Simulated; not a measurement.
Born–Oppenheimer molecular dynamics of C3H10N2Si (16 atoms, charge 0, multiplicity 1). It goes on from the last frame of an earlier run, with new velocities.

These are results of UKS PBE0/STO-3G, not measurements.

| Property | Result |
| --- | --- |
| ensemble | NVE (velocity Verlet) |
| time step | 0.5 fs |
| steps asked | 150 |
| starting velocities drawn for | 300 K |
| seed | 399188 |

Frames 5 fs apart, positions in Å, forces in eV/Å.

Velocities at 0.0 fs (Å/ps):

```
C 3.30 -6.06 1.13
N 0.93 2.54 -3.45
C 1.89 -1.82 2.96
N -1.64 0.40 -4.65
C -4.33 5.29 -7.21
Si -0.76 -0.54 1.85
H -15.77 -7.26 32.43
H -0.18 -15.66 29.84
H 33.64 -3.92 7.44
H -0.50 8.28 -4.47
H 13.43 -8.44 0.98
H -7.07 9.08 4.05
H -22.47 -1.43 46.06
H 2.60 10.64 -12.86
H 21.71 10.68 -3.48
H -4.43 3.07 -1.73
```

```xyz
16
Properties=species:S:1:pos:R:3:forces:R:3 time_fs=0.0 energy_less_start_eV=0.000 T=300
C 1.849 -1.286 1.097 0.90 -0.67 -0.99
N 1.870 -0.967 -0.504 0.96 -2.26 5.56
C 0.938 0.096 -0.514 1.88 2.33 -6.01
N 0.261 0.541 0.448 -3.36 2.56 2.82
C -0.692 1.695 0.143 -3.61 -2.24 -2.42
Si -2.758 0.875 -0.102 2.70 4.22 0.09
H 2.857 -1.298 1.558 0.04 -0.60 -0.79
H 1.311 -2.251 1.307 0.43 0.98 -0.28
H 1.359 -0.408 1.570 -0.41 -0.81 -0.24
H 2.860 -0.576 -0.607 -0.61 0.19 -0.64
H 1.019 0.595 -1.528 -0.66 -0.23 0.58
H -0.633 2.135 -0.910 0.82 -0.46 1.25
H -0.628 2.518 0.880 -0.08 -0.49 0.17
H -3.437 1.812 -1.101 0.86 -1.20 1.17
H -3.487 0.993 1.141 0.02 -0.29 -0.03
H -2.742 -0.425 -0.636 0.10 -1.05 -0.25
16
Properties=species:S:1:pos:R:3:forces:R:3 time_fs=5.0 energy_less_start_eV=-0.780 T=729
C 1.875 -1.324 1.093 1.66 1.22 -0.76
N 1.883 -0.975 -0.474 0.14 -1.49 4.13
C 0.960 0.110 -0.547 -1.08 1.82 -0.01
N 0.227 0.562 0.444 -0.81 0.41 -0.39
C -0.748 1.700 0.105 -2.84 -3.33 0.99
Si -2.748 0.888 -0.095 4.15 0.44 0.29
H 2.843 -1.404 1.606 0.70 -0.23 -1.05
H 1.343 -2.210 1.388 -0.91 -0.95 -0.59
H 1.425 -0.464 1.596 -0.68 0.08 -0.09
H 2.815 -0.522 -0.690 0.25 -0.34 -0.02
H 1.014 0.564 -1.523 -0.25 0.61 -1.29
H -0.569 2.190 -0.843 0.50 0.69 -0.57
H -0.748 2.377 0.993 -0.04 -0.10 -0.80
H -3.345 1.742 -1.042 -0.63 0.59 -0.64
H -3.409 1.016 1.168 -0.24 -0.19 0.25
H -2.755 -0.484 -0.650 0.08 0.78 0.55
16
Properties=species:S:1:pos:R:3:forces:R:3 time_fs=10.0 energy_less_start_eV=-1.420 T=1082
C 1.924 -1.350 1.079 -0.92 -0.71 0.77
N 1.898 -1.003 -0.380 -1.43 2.37 -1.31
C 0.966 0.161 -0.597 -1.85 0.48 2.00
N 0.178 0.591 0.436 1.51 -1.74 -2.88
C -0.855 1.647 0.068 0.25 -0.23 -0.10
Si -2.706 0.909 -0.086 1.56 1.40 -0.01
H 2.953 -1.562 1.431 -0.37 0.32 -0.01
H 1.266 -2.252 1.308 1.02 0.72 -0.83
H 1.373 -0.531 1.597 0.85 0.01 0.20
H 2.789 -0.563 -0.765 0.26 -0.96 0.77
H 0.945 0.595 -1.656 0.22 -0.71 1.21
H -0.437 2.311 -0.772 -1.30 -0.90 0.92
H -0.883 2.241 1.002 -0.14 0.42 -0.40
H -3.360 1.753 -1.072 -0.13 -0.15 0.31
H -3.369 0.994 1.223 0.31 0.00 -0.62
H -2.747 -0.438 -0.570 0.15 -0.32 -0.03
16
Properties=species:S:1:pos:R:3:forces:R:3 time_fs=15.0 energy_less_start_eV=-1.092 T=902
C 1.965 -1.383 1.075 -0.29 0.00 0.52
N 1.889 -0.995 -0.303 -1.94 4.03 -4.40
C 0.941 0.217 -0.603 0.99 -2.78 2.92
N 0.150 0.594 0.386 0.21 -1.00 -0.75
C -0.961 1.580 0.035 2.72 0.93 2.56
Si -2.651 0.939 -0.077 -2.13 -0.33 -2.33
H 3.010 -1.659 1.254 -0.07 0.16 0.97
H 1.325 -2.249 1.097 -0.42 -1.17 1.06
H 1.477 -0.586 1.660 0.58 -0.02 0.75
H 2.838 -0.786 -0.703 -0.15 0.20 -0.02
H 0.916 0.522 -1.644 0.21 0.23 -0.88
H -0.532 2.318 -0.609 -0.35 0.55 -1.99
H -1.042 2.202 0.951 0.17 -0.25 0.18
H -3.419 1.764 -1.068 0.60 -0.71 0.96
H -3.285 0.976 1.188 -0.24 0.27 0.68
H -2.706 -0.439 -0.487 0.13 -0.10 -0.22
16
Properties=species:S:1:pos:R:3:forces:R:3 time_fs=20.0 energy_less_start_eV=-0.789 T=735
C 1.993 -1.422 1.084 -1.00 -1.18 0.67
N 1.850 -0.924 -0.292 -0.23 1.31 -0.59
C 0.935 0.224 -0.571 2.95 -2.56 -2.98
N 0.122 0.582 0.325 -2.31 0.83 2.70
C -1.007 1.538 0.038 5.43 3.92 0.05
Si -2.612 0.963 -0.082 -4.43 -5.04 1.30
H 3.041 -1.715 1.264 -0.05 0.06 -0.06
H 1.377 -2.377 1.092 0.41 1.13 1.06
H 1.710 -0.667 1.857 -0.33 -0.63 -0.37
H 2.835 -0.960 -0.649 -0.61 1.15 -1.13
H 0.939 0.461 -1.682 0.19 0.14 0.96
H -0.763 2.323 -0.747 -0.04 -1.16 0.56
H -1.150 2.151 0.954 1.07 0.04 -0.10
H -3.413 1.682 -0.929 -1.11 1.29 -1.51
H -3.228 1.012 1.243 0.15 0.07 -0.46
H -2.640 -0.458 -0.453 -0.10 0.64 -0.11
16
Properties=species:S:1:pos:R:3:forces:R:3 time_fs=25.0 energy_less_start_eV=-0.797 T=739
C 2.009 -1.475 1.103 1.16 1.36 -0.39
N 1.810 -0.834 -0.291 3.29 -4.08 2.84
C 0.970 0.189 -0.575 -3.70 2.40 0.59
N 0.067 0.577 0.300 1.89 -1.48 0.60
C -0.958 1.561 0.045 1.07 1.52 -0.39
Si -2.611 0.953 -0.082 -4.67 -0.34 -0.18
H 3.064 -1.760 1.261 0.11 -0.12 -0.94
H 1.446 -2.375 1.302 -0.97 -0.72 -0.53
H 1.871 -0.846 1.996 -0.84 0.87 -0.54
H 2.708 -0.905 -0.827 -0.57 0.30 -0.07
H 1.012 0.456 -1.625 0.28 0.64 -0.98
H -0.967 2.168 -0.861 1.64 0.98 -0.19
H -1.038 2.147 0.970 0.64 0.90 -0.43
H -3.528 1.770 -0.991 1.37 -0.97 0.93
H -3.161 1.064 1.238 -0.43 -0.20 0.15
H -2.597 -0.399 -0.461 -0.27 -1.07 -0.49
16
Properties=species:S:1:pos:R:3:forces:R:3 time_fs=30.0 energy_less_start_eV=-1.168 T=943
C 2.038 -1.512 1.117 -0.27 0.46 -1.17
N 1.816 -0.803 -0.249 1.50 -2.53 1.19
C 0.947 0.193 -0.581 -2.67 2.14 0.09
N 0.037 0.551 0.290 1.69 -1.37 0.40
C -0.885 1.619 0.039 -1.58 1.64 -1.14
Si -2.646 0.934 -0.081 0.79 -1.50 1.50
H 3.099 -1.828 1.080 -0.29 -0.09 0.28
H 1.385 -2.406 1.393 0.52 0.80 -1.44
H 1.870 -0.858 1.999 0.28 0.58 -0.69
H 2.507 -0.798 -1.022 1.02 -1.28 0.83
H 1.133 0.558 -1.649 -0.33 -0.12 1.17
H -0.826 2.156 -0.944 1.02 0.14 0.63
H -0.774 2.337 0.902 -0.41 -0.29 -1.00
H -3.424 1.720 -0.931 -0.75 0.75 -1.00
H -3.182 1.070 1.249 -0.39 -0.37 0.00
H -2.612 -0.476 -0.549 -0.14 1.03 0.35
16
Properties=species:S:1:pos:R:3:forces:R:3 time_fs=35.0 energy_less_start_eV=-1.060 T=884
C 2.067 -1.532 1.104 -0.19 2.00 -2.51
N 1.850 -0.813 -0.191 -0.74 1.50 -3.02
C 0.881 0.230 -0.581 4.78 -3.77 0.87
N 0.027 0.506 0.292 -3.15 1.87 3.08
C -0.836 1.702 0.006 -0.80 -0.84 -1.26
Si -2.679 0.909 -0.070 1.42 3.25 0.16
H 3.086 -1.918 0.958 0.15 -0.05 1.04
H 1.364 -2.352 1.213 -0.53 -0.65 0.41
H 1.912 -0.748 1.869 0.41 -0.64 0.49
H 2.473 -0.953 -1.024 0.17 -0.76 1.12
H 1.198 0.678 -1.519 -0.22 0.50 -0.86
H -0.465 2.190 -0.927 -0.88 -0.45 -0.31
H -0.604 2.513 0.717 -0.76 -0.49 0.90
H -3.413 1.765 -1.015 0.06 -0.50 0.50
H -3.285 0.995 1.255 0.12 -0.21 -0.44
H -2.656 -0.407 -0.587 0.16 -0.77 -0.15
16
Properties=species:S:1:pos:R:3:forces:R:3 time_fs=40.0 energy_less_start_eV=-0.719 T=695
C 2.086 -1.524 1.050 -1.59 -0.54 0.87
N 1.875 -0.804 -0.176 0.66 1.13 -3.16
C 0.892 0.209 -0.566 2.26 -1.04 1.61
N -0.022 0.487 0.336 -0.19 1.16 0.02
C -0.805 1.768 -0.050 -0.70 -2.15 0.75
Si -2.698 0.905 -0.059 2.15 2.41 -2.23
H 3.086 -2.011 1.044 -0.31 0.39 -0.08
H 1.306 -2.343 1.098 0.65 0.66 1.04
H 2.034 -0.760 1.841 -0.32 -0.70 0.80
H 2.509 -1.262 -0.852 -0.52 0.81 -1.28
H 1.186 0.844 -1.467 -0.33 -1.05 0.66
H -0.290 2.142 -0.961 -1.37 0.10 -0.48
H -0.598 2.592 0.696 -0.74 -1.07 -0.08
H -3.432 1.744 -1.036 0.07 -0.58 0.77
H -3.379 0.874 1.195 0.03 0.13 0.50
H -2.667 -0.436 -0.631 0.27 0.35 0.29
16
Properties=species:S:1:pos:R:3:forces:R:3 time_fs=45.0 energy_less_start_eV=-0.726 T=700
C 2.081 -1.518 1.013 -0.28 0.08 3.32
N 1.913 -0.779 -0.214 2.21 -1.44 -0.71
C 0.944 0.166 -0.515 -3.64 1.73 3.49
N -0.076 0.487 0.383 3.19 -0.11 -2.40
C -0.795 1.784 -0.098 -2.43 -3.92 0.75
Si -2.698 0.920 -0.060 2.72 0.25 0.18
H 3.044 -2.034 1.111 0.28 -0.08 -1.03
H 1.315 -2.267 1.192 -0.70 -0.67 -0.10
H 2.090 -0.922 1.951 -0.47 0.60 -0.65
H 2.408 -1.397 -0.903 -0.76 1.28 -0.98
H 1.125 0.831 -1.356 0.46 -0.14 -1.04
H -0.414 2.110 -1.094 -0.58 0.37 0.55
H -0.724 2.519 0.718 0.18 0.37 -0.33
H -3.486 1.645 -0.945 -1.11 0.92 -0.94
H -3.438 0.784 1.202 0.74 0.37 -0.30
H -2.617 -0.422 -0.624 0.19 0.38 0.18
16
Properties=species:S:1:pos:R:3:forces:R:3 time_fs=50.0 energy_less_start_eV=-1.234 T=980
C 2.065 -1.519 1.031 0.17 -2.18 -0.32
N 1.980 -0.772 -0.263 -0.63 -0.04 1.69
C 0.937 0.156 -0.410 -1.22 2.44 -1.64
N -0.081 0.488 0.394 1.95 0.25 -0.77
C -0.831 1.727 -0.130 -3.24 -1.55 2.11
Si -2.678 0.943 -0.065 0.00 2.02 -1.98
H 3.034 -2.061 0.980 -0.41 -0.02 0.28
H 1.249 -2.265 1.260 0.46 0.32 -0.98
H 2.057 -0.943 1.963 0.28 1.28 -0.47
H 2.166 -1.282 -1.169 0.10 -0.18 0.91
H 1.128 0.722 -1.377 -0.38 -0.49 0.64
H -0.660 2.152 -1.134 0.68 -0.18 0.15
H -0.831 2.507 0.683 0.51 -0.41 -0.95
H -3.690 1.670 -0.965 1.47 -0.79 1.11
H -3.352 0.775 1.185 0.27 0.27 0.62
H -2.521 -0.359 -0.592 -0.01 -0.75 -0.40
16
Properties=species:S:1:pos:R:3:forces:R:3 time_fs=55.0 energy_less_start_eV=-0.891 T=791
C 2.053 -1.549 1.046 0.70 1.06 -2.67
N 2.040 -0.766 -0.285 -2.40 1.72 2.50
C 0.912 0.185 -0.334 3.99 -1.28 -4.54
N -0.059 0.495 0.396 -2.48 1.39 2.91
C -0.925 1.635 -0.133 -0.24 0.95 0.06
Si -2.656 0.977 -0.083 0.45 -3.18 1.08
H 2.979 -2.111 0.909 0.45 -0.36 1.15
H 1.219 -2.243 1.150 -0.58 -0.18 0.31
H 2.068 -0.744 1.832 0.14 -1.13 -0.52
H 1.933 -1.196 -1.248 0.49 -1.26 0.99
H 1.063 0.562 -1.344 -0.38 1.12 -0.90
H -0.770 2.139 -1.117 0.89 -1.13 -0.03
H -0.831 2.483 0.547 0.16 0.07 0.72
H -3.656 1.590 -0.817 -0.92 1.13 -1.13
H -3.181 0.832 1.267 0.30 0.15 -0.22
H -2.439 -0.394 -0.620 -0.58 0.93 0.30
```

Of the whole run (75 fs, mean temperature of the second half 801 K): The conserved energy stayed within 0.3 meV per atom of its start (net change -0.085 meV per atom), so the integration is sound. The system heated up, since it started high on the potential surface and ran downhill. A run of 0.075 ps of so small a system gives no equilibrium averages. Limits of this set-up: minimal basis.

Run time: 11 min on 1 thread of Intel(R) Xeon(R) Platinum 8375C CPU @ 2.90GHz (Ice Lake) (shared host), peak memory 0.19 GiB.
